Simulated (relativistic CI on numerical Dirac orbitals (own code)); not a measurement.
# Crystal-field levels of Bh4+, 6d3

Calculated by Dirac-Coulomb-Breit CI, separate exchange-only KLI orbitals for each configuration, model QED, valence Slater integrals scaled by 0.85, one configuration in a parametric crystal field (own radial code).

Field parameters in Wybourne normalisation: D4h B²₀ = −7Ds, B⁴₀ = 21(Dq − Dt), B⁴₄ = 21√(5/14) Dq; Oh B⁴₀ = 21Dq, B⁴₄ = √(5/14) B⁴₀; Td as Oh with Dq negative (B⁴₀ = 21Dq, B⁴₄ = √(5/14) B⁴₀). The field is a parameter set, without covalency.

S and J are read from ⟨S²⟩ = S(S + 1) and ⟨J²⟩ = J(J + 1) of each level; they are not fictitious spins.

Td, 10Dq = -16000 cm⁻¹, the lowest 16 levels:

```tsv
E (cm⁻¹)	Degeneracy	Irrep	S	J
0.0	4	Γ8	1.08	2.60
10206	2	Γ7	1.47	2.69
13434	4	Γ8	1.30	3.26
14687	4	Γ8	1.17	3.16
17622	2	Γ6	1.26	4.02
19354	4	Γ8	1.03	3.26
20088	2	Γ7	0.88	3.41
21274	2	Γ6	0.91	3.92
23115	2	Γ6	0.83	2.39
23577	4	Γ8	0.73	4.21
26056	4	Γ8	0.98	3.25
32413	2	Γ7	1.25	3.41
33714	4	Γ8	1.27	3.78
34428	4	Γ8	1.02	3.70
34856	2	Γ6	1.28	4.02
36330	2	Γ7	1.15	3.28
```

Td, 10Dq = -15200 cm⁻¹, the lowest 10 levels:

```json
{"E (cm⁻¹)": "0.0", "Degeneracy": "4", "Irrep": "Γ8", "S": "1.10", "J": "2.53"}
{"E (cm⁻¹)": "9930", "Degeneracy": "2", "Irrep": "Γ7", "S": "1.47", "J": "2.68"}
{"E (cm⁻¹)": "13245", "Degeneracy": "4", "Irrep": "Γ8", "S": "1.32", "J": "3.26"}
{"E (cm⁻¹)": "14484", "Degeneracy": "4", "Irrep": "Γ8", "S": "1.13", "J": "3.15"}
{"E (cm⁻¹)": "17361", "Degeneracy": "2", "Irrep": "Γ6", "S": "1.26", "J": "4.03"}
{"E (cm⁻¹)": "18894", "Degeneracy": "4", "Irrep": "Γ8", "S": "1.04", "J": "3.27"}
{"E (cm⁻¹)": "19621", "Degeneracy": "2", "Irrep": "Γ7", "S": "0.91", "J": "3.41"}
{"E (cm⁻¹)": "20864", "Degeneracy": "2", "Irrep": "Γ6", "S": "0.93", "J": "3.91"}
{"E (cm⁻¹)": "22644", "Degeneracy": "2", "Irrep": "Γ6", "S": "0.85", "J": "2.34"}
{"E (cm⁻¹)": "23125", "Degeneracy": "4", "Irrep": "Γ8", "S": "0.74", "J": "4.22"}
```

Oh, 10Dq = 30500 cm⁻¹, the lowest 16 levels:

```csv
E (cm⁻¹),Degeneracy,Irrep,S,J
0.0,4,Γ8,1.36,2.88
11553,4,Γ8,0.78,3.60
14792,4,Γ8,0.58,3.83
16168,2,Γ6,0.58,3.37
24084,2,Γ7,0.78,3.41
28293,4,Γ8,0.87,3.85
32316,2,Γ7,1.38,3.13
33078,4,Γ8,1.36,2.76
34248,4,Γ8,1.26,3.46
35313,2,Γ6,1.39,3.11
38439,2,Γ6,1.14,3.57
40735,4,Γ8,1.06,3.31
42104,2,Γ7,1.07,3.46
45170,2,Γ6,0.88,4.20
45207,4,Γ8,1.38,3.38
47178,4,Γ8,1.01,3.72
```

Oh, 10Dq = 37550 cm⁻¹, the lowest 16 levels:

| E (cm⁻¹) | Degeneracy | Irrep | S | J |
| --- | --- | --- | --- | --- |
| 0.0 | 4 | Γ8 | 1.38 | 3.00 |
| 11766 | 4 | Γ8 | 0.72 | 3.69 |
| 14867 | 4 | Γ8 | 0.55 | 3.82 |
| 16110 | 2 | Γ6 | 0.55 | 3.41 |
| 24644 | 2 | Γ7 | 0.64 | 3.55 |
| 28913 | 4 | Γ8 | 0.69 | 3.82 |
| 38503 | 2 | Γ7 | 1.43 | 3.07 |
| 39458 | 4 | Γ8 | 1.39 | 2.86 |
| 40260 | 4 | Γ8 | 1.38 | 3.33 |
| 41759 | 2 | Γ6 | 1.39 | 3.17 |
| 45018 | 2 | Γ6 | 1.17 | 3.46 |
| 47317 | 4 | Γ8 | 1.10 | 3.27 |
| 48594 | 2 | Γ7 | 1.11 | 3.34 |
| 51431 | 4 | Γ8 | 1.40 | 3.31 |
| 51666 | 2 | Γ6 | 0.86 | 4.27 |
| 53517 | 4 | Γ8 | 0.99 | 3.73 |

D4h, 10Dq = 33350, Ds = -1420, Dt = -130 cm⁻¹, the lowest 10 levels:

```csv
E (cm⁻¹),Degeneracy,Irrep,S,J
0.0,2,Γ6,1.33,2.94
595,2,Γ7,1.39,2.95
10650,2,Γ6,0.80,3.59
12757,2,Γ7,0.71,3.68
14793,2,Γ7,0.56,3.84
15179,2,Γ6,0.58,3.80
16525,2,Γ6,0.56,3.43
25156,2,Γ7,0.72,3.51
28295,2,Γ7,0.71,3.78
30394,2,Γ6,0.85,3.87
```

Principal g values of the ground doublet: 0.42, 0.42, 3.41.

Levels of this model without a field, named by their leading LS term: 4F_3/2 0, 4F_5/2 9509, 4F_7/2 15126, 4P_3/2 15635, 2G_9/2 17289, 4P_1/2 18373, 2G_7/2 27121, 4P_5/2 28195 cm⁻¹.
